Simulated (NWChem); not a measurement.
System: GaNH₅F; SMILES of its parts N.[F][GaH2]

```xyz
8

Ga    -0.4349     0.2911     0.0000
H     -1.1390     0.3931     1.4118
H     -1.1390     0.3931    -1.4118
F      1.2577     0.9049     0.0000
N      0.3853    -1.7090     0.0000
H      1.3767    -1.4629     0.0000
H      0.1833    -2.2641    -0.8297
H      0.1833    -2.2641     0.8297
```
Atoms are numbered in this order, from 1.

All runs: NWChem. Pople sets run with spherical d functions. Geometry: optimised at B3LYP/6-31G* (spherical d). Hybrids' shares of exact exchange are those that their runs print; pure functionals count as 0. The functionals differ in more than this share.

| row | share of exact exchange | highest occupied level (eV) |
|---|---|---|
| PBE/6-31G* | 0.00 | -6.09 |
| LDA (Slater exchange, PW92)/6-31G* | 0.00 | -6.15 |
| TPSSh/6-31G* | 0.10 | withheld |
| B3LYP/6-31G* | 0.20 | -7.35 |
| B97-2/6-31G* | 0.21 | -7.36 |
| Hartree-Fock/6-31G* | 1.00 | -10.96 |

Q: Fit a straight line of the last column on the one before it, predict the withheld value, and compare with the run.

A: 
1. Means of the 5 shown rows: x = 0.282, y = -7.582. Slope Σ(x − x̄)(y − ȳ)/Σ(x − x̄)² = -3.285/0.6865 = -4.785; intercept -6.233.
2. The shown rows scatter about the line by 0.119 (root mean square); the largest residual is -0.16, at B3LYP/6-31G*.
3. At x = 0.10 (TPSSh/6-31G*; inside the shown range) the line gives -6.71.
4. The run gives -6.93, -0.22 from the line, 1.8 times the scatter.
